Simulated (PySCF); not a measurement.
PySCF was given this input:
```python
from pyscf import gto, scf
from pyscf.prop import polarizability

mol = gto.Mole()
mol.atom = '''
    Si    0.15319801   -0.38458992    0.45801823
    O     1.07296624    0.79473896   -0.15028089
    H     0.78344006    1.36574561   -0.86587358
    O    -1.19382305   -0.19849431   -0.49296207
    H    -1.96135769   -0.75144383   -0.40043795
'''
mol.basis = 'def2-svp'
mol.verbose = 4
mol.build()

mf = scf.RHF(mol)
mf.kernel()
alpha = mf.Polarizability().polarizability()[2, 2]
print('alpha_zz =', alpha)
```

Task: Predict the HOMO-LUMO gap from PySCF with HF/def2-SVP, polarisability.

Result: 12.00 eV

Task: Give the dipole moment at the level HF/def2-SVP, polarisability.

Result: 1.93 D

Task: Give the HOMO energy at the level HF/def2-SVP, polarisability.

Result: -9.48 eV

Task: Give the Mulliken (on the basis functions themselves) charges in atom order at the level HF/def2-SVP, polarisability.

Result: Si1 0.68, O2 -0.54, H3 0.22, O4 -0.57, H5 0.22
